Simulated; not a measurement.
Neutral oganesson, configuration [Rn] 5f14 6d10 7s1 7p6 7d1 (a chosen configuration; the ground configuration is not known). Calculated with a radial shooting solver on a logarithmic mesh with Libxc functionals: scalar-relativistic Kohn-Sham, LDA (Slater exchange, Perdew-Wang correlation), spin-unpolarised, spherical densities, finite nucleus; Fermi nuclear charge, rms radius 6.14 fm (estimated from 0.836 A^(1/3) + 0.57 fm).

Normalised radial functions P(r) = r R(r), r in bohr:

r              5f       6p
0.001715   0.0000   0.0192
0.002908   0.0000   0.0409
0.004892   0.0001   0.0825
0.008228   0.0004   0.1538
0.01395    0.0028   0.2450
0.02347    0.0156   0.2665
0.03979    0.0774   0.0404
0.06692    0.2893  -0.3396
0.1126     0.7048  -0.0822
0.1909     0.7475   0.4986
0.321     -0.4596  -0.4717
0.5443    -1.4474  -0.0824
0.9156    -0.7535   1.2301
1.54      -0.1060   0.5079
2.611     -0.0026   0.0323
4.392     0.0000   0.0002
7.387     0.0000   0.0000
12.53     0.0000   0.0000
21.07      0.0000   0.0000

5f: eigenvalue -161.55 eV, 1 radial node at r = 0.275 bohr, <r> = 0.611 bohr, 90 % of the charge inside 0.908 bohr. 6p: eigenvalue -118.67 eV, 4 radial nodes at r = 0.0420, 0.119, 0.264, 0.557 bohr, <r> = 0.998 bohr, 90 % of the charge inside 1.41 bohr.

Time and hardware: the run behind this took 0.32 s on one thread (processor not recorded).
